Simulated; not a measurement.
The numbers below are computed, except where a source is named.
All-electron atom: Po IV in [Xe] 4f14 5d10 6p(up 1, down 1) 6s(up 1, down 0) (spins set by hand, not the high-spin state). Code: a radial shooting solver on a logarithmic mesh with Libxc functionals. Model: scalar-relativistic Kohn-Sham, PBE, spin-polarised, spherical densities, point nucleus.

Normalised radial functions P(r) = r R(r), r in bohr:

```
   r/bohr * 5p up (the largest magnitude, 1.23, reaches the edge; | marks zero)
0.0008027                             *
0.0009345                             *
 0.001088                             *
 0.001266                             *
 0.001463                             *
 0.001703                             *
 0.001982                             *
 0.002289                             *
 0.002665                             *
 0.003103                             *
 0.003612                             |*
 0.004171                             |*
 0.004856                             |*
 0.005653                             |*
 0.006529                             |*
 0.007601                             | *
 0.008849                             | *
   0.0103                             |  *
   0.0119                             |  *
  0.01385                             |   *
  0.01612                             |    *
  0.01862                             |     *
  0.02168                             |     *
  0.02524                             |      *
  0.02938                             |      *
  0.03393                             |      *
   0.0395                             |      *
  0.04598                             |     *
   0.0531                             |   *
  0.06182                             | *
  0.07197                            *|
  0.08378                        *    |
  0.09676                     *       |
   0.1126                   *         |
   0.1311                   *         |
   0.1514                     *       |
   0.1763                         *   |
   0.2053                             |  *
   0.2389                             |        *
    0.276                             |             *
   0.3213                             |              *
    0.374                             |           *
   0.4319                             |    *
   0.5028                        *    |
   0.5854              *              |
   0.6815      *                      |
    0.787  *                          |
   0.9162  *                          |
    1.067      *                      |
    1.232            *                |
    1.434                 *           |
    1.669                      *      |
    1.944                          *  |
    2.245                           * |
    2.613                            *|
    3.042                             *
    3.513                             *
     4.09                             *
    4.761                             *
    5.543                             *
    6.401                             *
    7.452                             *
```

5p up: eigenvalue -137.07 eV, 3 radial nodes at r = 0.0672, 0.193, 0.467 bohr, <r> = 0.920 bohr, 90 % of the charge inside 1.32 bohr.

Cost: the run behind this took 0.4 s (wall time) on one thread (processor not recorded).
